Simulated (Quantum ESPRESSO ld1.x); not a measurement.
The numbers below are computed, except where a source is named.
The aim is neutral radium in [Rn] 7s2. This ld1.x (Quantum ESPRESSO 7.5) run was made with `OMP_NUM_THREADS=1 ld1.x < ld1.in > ld1.out`. Can the result be used? Name any fault.

```
 &input
    zed=88.0,
    iswitch=1,
    rel=3,
    dft='PBESOL',
    config='[Rn] 7s2',
    prefix='ld1',
    max_out_wfc=37,
    file_charge='ld1.rho',
 /
```

Output (excerpt):

```
     Program LD1 v.7.5 starts

 %%%%%%%%%%%%%%%%%%%%%%%%%%%%%%%%%%%%%%%%%%%%%%%%%%%%%%%%%%%%%%%%%%%%%%%%%%%%%%
     Error in routine ld1_readin (1):
     wrong rel
 %%%%%%%%%%%%%%%%%%%%%%%%%%%%%%%%%%%%%%%%%%%%%%%%%%%%%%%%%%%%%%%%%%%%%%%%%%%%%%

     stopping ...
```

Answer. No (refused). The line at issue: rel=3. The program stops in ld1_readin with "wrong rel": rel takes 0, 1 or 2. The sound input gives -23093.224 hartree.
